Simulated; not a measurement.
Program: an electronic-structure code.

Input:

```yaml
crystal:
  periodic: [false, false, false]
  atoms:
    - { symbol: W, position_ang: [0.117439, -0.008393, -0.064028] }
    - { symbol: H, position_ang: [-0.753099, 0.127989, 1.299174] }
    - { symbol: O, position_ang: [2.017975, 0.312163, -0.288961] }
    - { symbol: H, position_ang: [2.430795, 0.801562, 0.404432] }
    - { symbol: Cl, position_ang: [0.327714, 2.228895, 0.786824] }
    - { symbol: Cl, position_ang: [-2.385549, 0.461003, -0.278944] }
    - { symbol: O, position_ang: [0.212794, -1.693191, 0.640208] }
    - { symbol: H, position_ang: [-0.663077, -2.181417, 0.922226] }
    - { symbol: H, position_ang: [-0.363666, -0.383909, -1.741044] }
basis:
  gaussian: { orbitals: def2-SVP }
hamiltonian:
  xc: pbe0
  dispersion: d4
md:
  timestep: 0.5
  n_steps: 25
  ensemble: NVE
  temperature: 1000.0
  initial_velocities: maxwell_boltzmann
  seed: 333511
  masses: [{ species: H, mass: 3.016 }]
```

Command:

```bash
$ dft run input.yaml --threads 2 --pin off --max-ram 3072MiB --backend cpu --events-out ev --progress --plain --runs-dir out
```

Task: Does this input run?

Result: The program refused the input.

```
Error: YAML parse error: error: line 21 column 13: unknown variant `NVE`, expected one of nve, nve_milne, nvt_langevin, nvt_nose_hoover, npt_langevin
  --> <input>:21:13
   |
19 |   timestep: 0.5
20 |   n_steps: 25
21 |   ensemble: NVE
   |             ^ unknown variant `NVE`, expected one of nve, nve_milne, nvt_langevin, nvt_nose_hoover, npt_langevin
22 |   temperature: 1000.0
23 |   initial_velocities: maxwell_boltzmann
```

Timing: the PBE0-D4/def2-SVP dynamics run behind this (9 atoms in its input) lasted 0.02 s of wall time on 2 threads of Arm Neoverse V2. The host was shared, so the time is rough. The program was a development build.
